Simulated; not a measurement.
`F[SiH2]N[SiH2]Cl` + `[CH3][Sn][Br]` → `C[SiH2]N[SiH2]Cl` + `[F][Sn][Br]`  (redistribution)

Program: an electronic-structure code. Geometries: PBE0-D4/def2-TZVP. ΔE: electronic, gas phase. CCSD(T)/CBS is the MP2 limit (def2-TZVPP, def2-QZVPP) plus CCSD(T) − MP2 in def2-TZVPP, frozen cores. Functionals use def2-TZVPP. HSE06 is defined as in plane-wave codes. Elements past krypton have def2 core potentials. For Br, Sn outer-core shells are correlated without core-valence functions, which leaves a few kJ/mol of doubt a bond. Scalar relativity is left out up to krypton. One conformer a species, not always the lowest.

```tsv
level	ΔE (kcal/mol)	difference from CCSD(T)/CBS
PBE-D4	-0.4	-4.5
BLYP-D4	-0.2	-4.3
r2SCAN-D4	1.5	-2.6
PBE0-D4	2.1	-2.0
r2SCAN0-D4	3.5	-0.6
HSE06-D4	2.2	-1.9
B2PLYP	3.4	-0.7
PBE-QIDH	4.7	0.6
PBE0	2.4	-1.7
r2SCAN0	3.7	-0.4
RPA@PBE/def2-TZVPP	5.5	1.4
MP2/def2-TZVPP	6.0	1.9
CCSD(T)/def2-TZVPP	5.9	1.8
HF/def2-QZVPP	6.9	2.8
SCS-MP2/def2-QZVPP	4.8	0.7
MP2/CBS(def2)	4.2	0.1
CCSD(T)/CBS	4.1	0
```

Largest T1 diagnostic among the species: 0.014.

In def2-TZVPP, CCSD(T) changes the Hartree–Fock value by −1.4 kcal/mol (the triples alone add −0.6 kcal/mol) and MP2 changes it by −1.3 kcal/mol. From PBE to PBE0 (25 % exact exchange), in def2-TZVPP and without D4, ΔE moves by +2.5 kcal/mol.

CCSD(T)/CBS has its own doubt, a few kJ/mol and more with outer-core shells, so smaller differences from it don't rank the levels.

Wall times of runs on species here (3 to 13 atoms): BLYP-D4/def2-TZVPP single point (4 runs), 1.2 to 3 s each; HSE06-D4/def2-TZVPP single point (2 runs), 2 to 3.3 s each; MP2/def2-QZVPP single point (4 runs), 7.5 to 37 s each; PBE0-D4/def2-TZVP vibrational analysis (4 runs), 24 s to 4.1 min each. They ran on 2 to 4 threads of Arm Neoverse V1 (where recorded). Some hosts were shared with other jobs. The program was a development build.
